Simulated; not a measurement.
The numbers below are computed, except where a source is named.
Pa72+, 19 electrons, occupied as [Ar] 4s1 (not the ground configuration). Code: a radial shooting solver on a logarithmic mesh with Libxc functionals. Model: scalar-relativistic Kohn-Sham, BLYP, spin-unpolarised, spherical densities, point nucleus.

Radial electron density D(r) = 4 pi r^2 rho(r):

```
   r/bohr * D(r) (the largest magnitude, 164, reaches the edge; | marks zero)
 0.001999 |                *
 0.002236 |                  *
 0.002521 |                    *
 0.002842 |                       *
 0.003179 |                         *
 0.003585 |                            *
 0.004042 |                               *
 0.004521 |                                  *
 0.005097 |                                     *
 0.005701 |                                       *
 0.006428 |                                         *
 0.007247 |                                          *
 0.008106 |                                           *
  0.00914 |                                           *
  0.01022 |                                          *
  0.01153 |                                         *
    0.013 |                                        *
  0.01454 |                                      *
  0.01639 |                                     *
  0.01848 |                                     *
  0.02067 |                                      *
   0.0233 |                                        *
  0.02607 |                                            *
  0.02939 |                                                *
  0.03314 |                                                   *
  0.03706 |                                                      *
  0.04179 |                                                      *
  0.04712 |                                                   *
   0.0527 |                                              *
  0.05942 |                                      *
  0.06646 |                               *
  0.07494 |                        *
  0.08449 |                     *
   0.0945 |                     *
   0.1066 |                      *
   0.1192 |                        *
   0.1344 |                        *
   0.1515 |                     *
   0.1695 |                 *
   0.1911 |           *
   0.2154 |       *
    0.241 |    *
   0.2717 |  *
   0.3039 | *
   0.3426 |*
   0.3863 |*
   0.4321 *
   0.4872 *
   0.5493 *
   0.6144 *
   0.6927 *
   0.7748 *
```

D(r) has 3 maxima, at r = 0.00871, 0.0398, 0.126 bohr, and minima at 0.0178, 0.0901 bohr, inside which lie 1.86, 10.34 electrons.

The run behind this took 0.11 s (wall time) on one thread (processor not recorded).
